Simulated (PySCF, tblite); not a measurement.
The geometries are computed with GFN2-xTB (gas phase). One conformer each, none proved a minimum here. Atom numbers follow the mapped SMILES.

Question: Order the C–C distances, shortest first.
A. C11–C12 in `[cH:1]1[cH:2][cH:3][c:4](-[c:5]2[cH:6][cH:7][cH:8][cH:9][n:10]2)[cH:11][cH:12]1` with C3–C4–C5–C6 0°
B. C5–C7 in `[CH2:1]=[CH:2][CH2:3]/[P:4]=[C:5](\[F:6])[CH:7]([CH3:8])[CH3:9]` with C1–C2–C3–P4 113°, C2–C3–P4–C5 -80°, P4–C5–C7–C8 -15°
C. C7–C8 in `[CH3:1]/[CH:2]=[CH:3]\[P:4]=[C:5](\[F:6])[CH:7]([CH3:8])[CH3:9]` with C2–C3–P4–C5 149°, P4–C5–C7–C8 -111°
D. C2–C3 in `[CH:1]#[C:2][c:3]1[p:4][cH:5][p:6][c:7]([O:8][CH3:9])[p:10]1` with P6–C7–O8–C9 180°
E. C5–C6 in `[CH:1]#[C:2][C:3](=[O:4])/[CH:5]=[CH:6]\[F:7]` with C2–C3–C5–C6 0°

Answer: E (1.328 Å), A (1.380 Å), D (1.412 Å), B (1.496 Å), C (1.532 Å).

- 1.328 Å: drawn double, alkene CH carbon to vinylic C–F carbon
- 1.380 Å: aromatic, both ends aromatic CH carbon, in a 6-membered ring
- 1.412 Å: drawn single, alkyne carbon to substituted aromatic carbon
- 1.496 Å: drawn single, ends: carbon bonded to C, F and P; sp3 CH carbon
- 1.532 Å: drawn single, sp3 CH carbon to methyl carbon

Question: Order these C–C–C angles, narrowest first.
A. C3–C4–C11 in `[cH:1]1[cH:2][cH:3][c:4](-[c:5]2[cH:6][cH:7][cH:8][cH:9][n:10]2)[cH:11][cH:12]1` with C3–C4–C5–C6 0°
B. C1–C2–C3 in `[CH:1]#[C:2][c:3]1[p:4][cH:5][p:6][c:7]([O:8][CH3:9])[p:10]1` with P6–C7–O8–C9 180°
C. C8–C7–C9 in `[CH3:1]/[CH:2]=[CH:3]\[P:4]=[C:5](\[F:6])[CH:7]([CH3:8])[CH3:9]` with C2–C3–P4–C5 149°, P4–C5–C7–C8 -111°
D. C2–C3–C5 in `[CH:1]#[C:2][C:3](=[O:4])/[CH:5]=[CH:6]\[F:7]` with C2–C3–C5–C6 0°

Answer: C (110.9°), D (116.2°), A (118.4°), B (179.7°).
